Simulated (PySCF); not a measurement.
PySCF job for C₂H₃Cl₂Ga, SMILES [CH](=C)[Ga]([Cl])[Cl], PBE/def2-TZVP. Geometry optimised at r2SCAN-D4/def2-SVP. The structure was generated by enumeration; whether it is a known compound was not checked. Other conformers were not sampled.

```python
import numpy as np
from pyscf import gto, scf, dft, lo
from pyscf.data import radii
from pyscf.prop.polarizability import rks as pol

mol = gto.M(
    atom='''
    Ga    0.13308800    0.06199887    0.00000000
    Cl    0.62402204    2.14550091    0.00000000
    Cl   -1.96422004   -0.39559968    0.00000000
    C     1.41907685   -1.37242320    0.00000000
    C     1.00122436   -2.64828621    0.00000000
    H     2.49312562   -1.14813256    0.00000000
    H     1.70706642   -3.48902307    0.00000000
    H    -0.06436125   -2.90887372    0.00000000
    ''',
    basis='def2-TZVP',
    charge=0,
    spin=0,
    symmetry=True,
    max_memory=1600,
    verbose=4,
)
mf = dft.RKS(mol, xc='pbe').density_fit(auxbasis='def2-universal-jkfit')
mf.grids.level = 3
mf.conv_tol = 1e-10
mf.max_cycle = 100
mf.kernel()
mf.analyze()

# [left out here: the lines that compute and print the populations, bond orders and multipoles]
```

Output:

```
[...]
MO #138 (A' #95), energy= 2.05521830742113 occ= 0
MO #139 (A" #44), energy= 2.08857136442528 occ= 0
MO #140 (A' #96), energy= 2.10930113504829 occ= 0
MO #141 (A" #45), energy= 2.13142867282548 occ= 0
MO #142 (A' #97), energy= 2.13896155651982 occ= 0
MO #143 (A' #98), energy= 2.15560939105483 occ= 0
MO #144 (A" #46), energy= 2.16218502211248 occ= 0
MO #145 (A" #47), energy= 2.18240498576879 occ= 0
MO #146 (A' #99), energy= 2.18244582955286 occ= 0
MO #147 (A' #100), energy= 2.1902593208189 occ= 0
MO #148 (A" #48), energy= 2.19682097242736 occ= 0
MO #149 (A' #101), energy= 2.20323352198408 occ= 0
MO #150 (A' #102), energy= 2.21291722080996 occ= 0
MO #151 (A' #103), energy= 2.27880624663236 occ= 0
MO #152 (A' #104), energy= 2.29223023499866 occ= 0
MO #153 (A" #49), energy= 2.35819272821119 occ= 0
MO #154 (A' #105), energy= 2.40927644331634 occ= 0
MO #155 (A" #50), energy= 2.41385007384511 occ= 0
MO #156 (A' #106), energy= 2.45413798344691 occ= 0
MO #157 (A' #107), energy= 2.47547135454473 occ= 0
MO #158 (A" #51), energy= 2.50342541180499 occ= 0
MO #159 (A' #108), energy= 2.51961177705081 occ= 0
MO #160 (A' #109), energy= 2.59107596322971 occ= 0
MO #161 (A' #110), energy= 2.62730492329982 occ= 0
MO #162 (A' #111), energy= 2.64783697764787 occ= 0
MO #163 (A' #112), energy= 2.7024396087435 occ= 0
MO #164 (A' #113), energy= 2.744792646703 occ= 0
MO #165 (A" #52), energy= 2.74986858521694 occ= 0
MO #166 (A" #53), energy= 2.79430380640991 occ= 0
MO #167 (A' #114), energy= 2.80070572279435 occ= 0
MO #168 (A' #115), energy= 2.8866984951215 occ= 0
MO #169 (A" #54), energy= 2.96392568890076 occ= 0
MO #170 (A" #55), energy= 3.01533403220704 occ= 0
MO #171 (A" #56), energy= 3.02084824588285 occ= 0
MO #172 (A' #116), energy= 3.07480086960853 occ= 0
MO #173 (A' #117), energy= 3.10578231968918 occ= 0
MO #174 (A" #57), energy= 3.14553207739994 occ= 0
MO #175 (A' #118), energy= 3.18114147139751 occ= 0
MO #176 (A" #58), energy= 3.26243212223032 occ= 0
MO #177 (A' #119), energy= 3.26265492050146 occ= 0
MO #178 (A" #59), energy= 3.34560673078127 occ= 0
MO #179 (A' #120), energy= 3.36145864600971 occ= 0
MO #180 (A' #121), energy= 3.51559511362767 occ= 0
MO #181 (A" #60), energy= 3.5556389403343 occ= 0
MO #182 (A' #122), energy= 3.61752402473667 occ= 0
MO #183 (A' #123), energy= 3.92286842420626 occ= 0
MO #184 (A' #124), energy= 4.03802414598281 occ= 0
MO #185 (A' #125), energy= 4.10001332515513 occ= 0
MO #186 (A' #126), energy= 4.17276387120084 occ= 0
MO #187 (A" #61), energy= 4.21340756735129 occ= 0
MO #188 (A' #127), energy= 4.27270863732575 occ= 0
MO #189 (A' #128), energy= 4.4220131988981 occ= 0
MO #190 (A' #129), energy= 4.52594625338759 occ= 0
MO #191 (A' #130), energy= 4.63805277070851 occ= 0
MO #192 (A' #131), energy= 5.52276855502918 occ= 0
MO #193 (A" #62), energy= 10.5356057494145 occ= 0
MO #194 (A" #63), energy= 10.5415411858248 occ= 0
MO #195 (A' #132), energy= 10.5632656112976 occ= 0
MO #196 (A' #133), energy= 10.5790683594546 occ= 0
MO #197 (A' #134), energy= 10.8353522195262 occ= 0
MO #198 (A' #135), energy= 10.8965647434968 occ= 0
MO #199 (A' #136), energy= 21.706196806087 occ= 0
MO #200 (A' #137), energy= 22.2446270656349 occ= 0
MO #201 (A' #138), energy= 24.6124724046643 occ= 0
MO #202 (A' #139), energy= 24.9054731342475 occ= 0
 ** Mulliken pop on meta-lowdin orthogonal AOs  **
 ** Mulliken pop  **
pop of  0 Ga 1s           1.99997
pop of  0 Ga 2s           1.99959
pop of  0 Ga 3s           1.99671
pop of  0 Ga 4s           0.97601
pop of  0 Ga 5s           0.01192
pop of  0 Ga 6s           0.00095
pop of  0 Ga 2px          1.99995
pop of  0 Ga 2py          1.99995
pop of  0 Ga 2pz          1.99995
pop of  0 Ga 3px          1.99983
pop of  0 Ga 3py          1.99983
pop of  0 Ga 3pz          1.99986
pop of  0 Ga 4px          0.51763
pop of  0 Ga 4py          0.51814
pop of  0 Ga 4pz          0.32223
pop of  0 Ga 5px          0.01482
pop of  0 Ga 5py          0.01437
pop of  0 Ga 5pz          0.00237
pop of  0 Ga 6px          0.00025
pop of  0 Ga 6py          0.00022
pop of  0 Ga 6pz          0.00013
pop of  0 Ga 3dxy         1.99706
pop of  0 Ga 3dyz         1.99841
pop of  0 Ga 3dz^2        1.99676
pop of  0 Ga 3dxz         1.99843
pop of  0 Ga 3dx2-y2      1.99724
pop of  0 Ga 4dxy         0.00326
pop of  0 Ga 4dyz         0.00284
pop of  0 Ga 4dz^2        0.00104
pop of  0 Ga 4dxz         0.00251
pop of  0 Ga 4dx2-y2      0.00219
pop of  0 Ga 5dxy         0.00096
pop of  0 Ga 5dyz         0.00203
pop of  0 Ga 5dz^2        0.00066
pop of  0 Ga 5dxz         0.00176
pop of  0 Ga 5dx2-y2      0.00068
pop of  0 Ga 6dxy         0.00074
pop of  0 Ga 6dyz         0.00027
pop of  0 Ga 6dz^2        0.00030
pop of  0 Ga 6dxz         0.00023
pop of  0 Ga 6dx2-y2      0.00151
pop of  0 Ga 4f-3         0.00149
pop of  0 Ga 4f-2         0.00011
pop of  0 Ga 4f-1         0.00060
pop of  0 Ga 4f+0         0.00093
pop of  0 Ga 4f+1         0.00052
pop of  0 Ga 4f+2         0.00053
pop of  0 Ga 4f+3         0.00162
pop of  1 Cl 1s           1.99999
pop of  1 Cl 2s           1.99963
pop of  1 Cl 3s           1.84606
pop of  1 Cl 4s           0.00129
pop of  1 Cl 5s           0.00020
pop of  1 Cl 2px          1.99989
pop of  1 Cl 2py          1.99987
pop of  1 Cl 2pz          1.99989
pop of  1 Cl 3px          1.90739
pop of  1 Cl 3py          1.61086
pop of  1 Cl 3pz          1.87208
pop of  1 Cl 4px          0.00106
pop of  1 Cl 4py          0.00124
pop of  1 Cl 4pz          0.00039
pop of  1 Cl 5px          0.00014
pop of  1 Cl 5py          0.00024
pop of  1 Cl 5pz          0.00012
pop of  1 Cl 6px          0.00011
pop of  1 Cl 6py          0.00004
pop of  1 Cl 6pz          0.00005
pop of  1 Cl 3dxy         0.00320
pop of  1 Cl 3dyz         0.00277
pop of  1 Cl 3dz^2        0.00186
pop of  1 Cl 3dxz         0.00015
pop of  1 Cl 3dx2-y2      0.00531
pop of  1 Cl 4dxy         0.00018
pop of  1 Cl 4dyz         0.00019
pop of  1 Cl 4dz^2        0.00011
pop of  1 Cl 4dxz         0.00001
pop of  1 Cl 4dx2-y2      0.00034
pop of  1 Cl 4f-3         0.00029
pop of  1 Cl 4f-2         0.00003
pop of  1 Cl 4f-1         0.00018
pop of  1 Cl 4f+0         0.00007
pop of  1 Cl 4f+1         0.00002
pop of  1 Cl 4f+2         0.00012
pop of  1 Cl 4f+3         0.00027
pop of  2 Cl 1s           1.99999
pop of  2 Cl 2s           1.99963
pop of  2 Cl 3s           1.84910
pop of  2 Cl 4s           0.00131
pop of  2 Cl 5s           0.00020
pop of  2 Cl 2px          1.99987
pop of  2 Cl 2py          1.99989
pop of  2 Cl 2pz          1.99989
pop of  2 Cl 3px          1.61207
pop of  2 Cl 3py          1.91093
pop of  2 Cl 3pz          1.87676
pop of  2 Cl 4px          0.00116
pop of  2 Cl 4py          0.00110
pop of  2 Cl 4pz          0.00035
pop of  2 Cl 5px          0.00025
pop of  2 Cl 5py          0.00014
pop of  2 Cl 5pz          0.00012
pop of  2 Cl 6px          0.00004
pop of  2 Cl 6py          0.00012
pop of  2 Cl 6pz          0.00005
pop of  2 Cl 3dxy         0.00308
pop of  2 Cl 3dyz         0.00013
pop of  2 Cl 3dz^2        0.00184
pop of  2 Cl 3dxz         0.00275
pop of  2 Cl 3dx2-y2      0.00517
pop of  2 Cl 4dxy         0.00018
pop of  2 Cl 4dyz         0.00001
pop of  2 Cl 4dz^2        0.00012
pop of  2 Cl 4dxz         0.00018
pop of  2 Cl 4dx2-y2      0.00032
pop of  2 Cl 4f-3         0.00025
pop of  2 Cl 4f-2         0.00003
pop of  2 Cl 4f-1         0.00002
pop of  2 Cl 4f+0         0.00007
pop of  2 Cl 4f+1         0.00017
pop of  2 Cl 4f+2         0.00012
pop of  2 Cl 4f+3         0.00028
pop of  3 C 1s            1.99986
pop of  3 C 2s            1.06316
pop of  3 C 3s            0.00285
pop of  3 C 4s            0.00139
pop of  3 C 5s            0.00017
pop of  3 C 2px           1.12899
pop of  3 C 2py           1.10602
pop of  3 C 2pz           0.98655
pop of  3 C 3px           0.00248
pop of  3 C 3py           0.00341
pop of  3 C 3pz           0.00134
pop of  3 C 4px           0.00041
pop of  3 C 4py           0.00107
pop of  3 C 4pz           0.00020
pop of  3 C 3dxy          0.00106
pop of  3 C 3dyz          0.00034
pop of  3 C 3dz^2         0.00196
pop of  3 C 3dxz          0.00030
pop of  3 C 3dx2-y2       0.00097
pop of  3 C 4dxy          0.00037
pop of  3 C 4dyz          0.00014
pop of  3 C 4dz^2         0.00016
pop of  3 C 4dxz          0.00003
pop of  3 C 4dx2-y2       0.00035
pop of  3 C 4f-3          0.00037
pop of  3 C 4f-2          0.00001
pop of  3 C 4f-1          0.00039
pop of  3 C 4f+0          0.00023
pop of  3 C 4f+1          0.00042
pop of  3 C 4f+2          0.00001
pop of  3 C 4f+3          0.00071
pop of  4 C 1s            1.99985
pop of  4 C 2s            1.03708
pop of  4 C 3s            0.00342
pop of  4 C 4s            0.00061
pop of  4 C 5s            0.00006
pop of  4 C 2px           1.12426
pop of  4 C 2py           1.08201
pop of  4 C 2pz           0.91911
pop of  4 C 3px           0.00378
pop of  4 C 3py           0.00464
pop of  4 C 3pz           0.00116
pop of  4 C 4px           0.00037
pop of  4 C 4py           0.00100
pop of  4 C 4pz           0.00040
pop of  4 C 3dxy          0.00111
pop of  4 C 3dyz          0.00047
pop of  4 C 3dz^2         0.00193
pop of  4 C 3dxz          0.00004
pop of  4 C 3dx2-y2       0.00165
pop of  4 C 4dxy          0.00040
pop of  4 C 4dyz          0.00006
pop of  4 C 4dz^2         0.00006
pop of  4 C 4dxz          0.00002
pop of  4 C 4dx2-y2       0.00014
pop of  4 C 4f-3          0.00037
pop of  4 C 4f-2          0.00000
pop of  4 C 4f-1          0.00045
pop of  4 C 4f+0          0.00018
pop of  4 C 4f+1          0.00045
pop of  4 C 4f+2          0.00000
pop of  4 C 4f+3          0.00075
pop of  5 H 1s            0.85174
pop of  5 H 2s            0.00486
pop of  5 H 3s            0.00275
pop of  5 H 2px           0.00065
pop of  5 H 2py           0.00009
pop of  5 H 2pz           0.00017
pop of  6 H 1s            0.85891
pop of  6 H 2s            0.00515
pop of  6 H 3s            0.00281
pop of  6 H 2px           0.00034
pop of  6 H 2py           0.00043
pop of  6 H 2pz           0.00017
pop of  7 H 1s            0.85873
pop of  7 H 2s            0.00510
pop of  7 H 3s            0.00287
pop of  7 H 2px           0.00072
pop of  7 H 2py           0.00010
pop of  7 H 2pz           0.00018
 [note: PySCF takes these on meta-Lowdin orbitals]
 ** Mulliken atomic charges  **
charge of    0Ga =      0.61066
charge of    1Cl =     -0.25564
charge of    2Cl =     -0.26771
charge of    3C =     -0.30571
charge of    4C =     -0.18583
charge of    5H =      0.13973
charge of    6H =      0.13219
charge of    7H =      0.13231
Dipole moment(X, Y, Z, Debye):  1.81482, -2.26191,  0.00000
Mulliken charges [ 0.4712 -0.2373 -0.2457 -0.1821 -0.218   0.1387  0.1301  0.1432] spin [0. 0. 0. 0. 0. 0. 0. 0.]
lowdin charges [-0.3146  0.2044  0.1968 -0.3249 -0.1721  0.1504  0.126   0.1339] spin [0. 0. 0. 0. 0. 0. 0. 0.]
meta_lowdin charges [ 0.6107 -0.2556 -0.2677 -0.3057 -0.1858  0.1397  0.1322  0.1323] spin [0. 0. 0. 0. 0. 0. 0. 0.]
IAO charges [ 0.741  -0.2774 -0.2895 -0.4261 -0.2409  0.1701  0.1621  0.1607] spin [0. 0. 0. 0. 0. 0. 0. 0.]
bond order Ga1-Cl2: Mayer 1.143, Wiberg (Lowdin) 1.859
bond order Ga1-Cl3: Mayer 1.125, Wiberg (Lowdin) 1.828
bond order Ga1-C4: Mayer 1.000, Wiberg (Lowdin) 1.112
bond order Ga1-C5: Mayer 0.108, Wiberg (Lowdin) 0.314
bond order C4-C5: Mayer 1.929, Wiberg (Lowdin) 2.212
bond order C4-H6: Mayer 0.916, Wiberg (Lowdin) 0.835
bond order C5-H6: Mayer 0.006, Wiberg (Lowdin) 0.112
bond order C4-H7: Mayer 0.013, Wiberg (Lowdin) 0.115
bond order C5-H7: Mayer 0.935, Wiberg (Lowdin) 0.886
bond order C4-H8: Mayer 0.005, Wiberg (Lowdin) 0.111
bond order C5-H8: Mayer 0.935, Wiberg (Lowdin) 0.877
dipole / D [ 1.8148 -2.2619  0.    ] traceless quadrupole (Buckingham) / D A [[-1.532  -3.977   0.    ]
 [-3.977   1.0107  0.    ]
 [ 0.      0.      0.5213]]
ESP charges [ 0.493  -0.229  -0.2245 -0.1673 -0.3217  0.1192  0.1763  0.1539]
Isotropic polarizability 76.2965391496
Polarizability anisotropy 46.0945100215
```

Self-consistency was reached.
